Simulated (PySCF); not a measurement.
Correlation energy of Es⁶³⁺ (einsteinium, charge +63)

Starting occupation: [Kr]. Calculation: PySCF 2.14, in an even-tempered Gaussian basis (18 s from 5 bohr⁻², ratio 2.6; 16 p from 6.5 bohr⁻², ratio 2.6; 11 d from 6.5 bohr⁻², ratio 2.6; 5 f from 6.7 bohr⁻², ratio 2.8); X2C-1e with screened-nucleus spin-orbit coupling, Gaussian nucleus. Frozen: [Ar] 3d10; 8 electrons correlated; the 112 highest virtual spinors left out.

MP2 pair energies summed by pair of shells (mhartree):

```tsv
pair	energy	share (%)
4p3/2-4p3/2	-142.07	42.6
4p1/2-4p3/2	-105.55	31.6
4p3/2-4s1/2	-32.41	9.7
4p1/2-4p1/2	-26.00	7.8
4p1/2-4s1/2	-16.44	4.9
4s1/2-4s1/2	-11.27	3.4
```

Total MP2 correlation energy: -333.73 mhartree.

The virtual space was cut to 74 spinors, which keep -329.25 of the -333.73 mhartree of MP2 correlation.

```json
{"level": "CCSD", "correlation energy (mhartree)": "-346.50"}
{"level": "(T)", "correlation energy (mhartree)": "-1.28"}
{"level": "CCSD(T)", "correlation energy (mhartree)": "-347.78"}
```

Diagnostics: T1 = 7.8e-05, largest double amplitude 0.028.

Cost of the coupled-cluster step: 62 s of wall time on 1 thread of Neoverse-V2 (shared host), for 8 occupied and 74 virtual spinors.

At this charge the one-electron X2C treatment keeps the bare 1/r₁₂, with no two-electron picture change or Breit term. The effect here is smaller than on the frozen 1s shell.
